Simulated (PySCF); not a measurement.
H$_{3}$AlO$_{3}$ (SMILES [OH][Al]([OH])[OH]), singlet, at a GFN2-xTB geometry (such geometries of metal compounds can be far from the true shape).

PySCF was given this input:
```python
from pyscf import gto, scf, dft, solvent

mol = gto.Mole()
mol.atom = '''
    Al   -0.000000   -0.000000   -0.000000
    O    -1.090358   -1.248065    0.081900
    H    -1.937690   -1.432601   -0.298534
    O    -0.328266    1.328187   -0.938837
    H     0.116037    2.139109   -1.143178
    O     1.418624   -0.080122    0.856937
    H     1.821653   -0.706508    1.441712
'''
mol.basis = '6-31g*'
mol.charge = 0
mol.spin = 0
mol.verbose = 4
mol.build()

mf = dft.RKS(mol)
mf.xc = 'pbe'
mf = mf.PCM()
mf.with_solvent.method = 'IEF-PCM'
mf.with_solvent.eps = 7.4257
mf.with_solvent.vdw_scale = 1.4
mf.kernel()
mf.analyze()
```

Problem. What is the computed total energy (PBE/6-31G*, IEF-PCM(tetrahydrofuran) (PySCF))?

Solution. -469.6395 Eh

Problem. What is the computed HOMO energy (PBE/6-31G*, IEF-PCM(tetrahydrofuran))?

Solution. -6.74 eV

Problem. Estimate the nuclear repulsion energy that PBE/6-31G*, IEF-PCM(tetrahydrofuran) returns for this input.

Solution. 164.3830 Eh

Problem. Give the dipole moment at the level PBE/6-31G*, IEF-PCM(tetrahydrofuran).

Solution. 0.00 D

Problem. Estimate the HOMO-LUMO gap that PBE/6-31G*, IEF-PCM(tetrahydrofuran) returns for this input.

Solution. 5.97 eV

Problem. Predict the number of basis functions from PBE/6-31G*, IEF-PCM(tetrahydrofuran).

Solution. 66
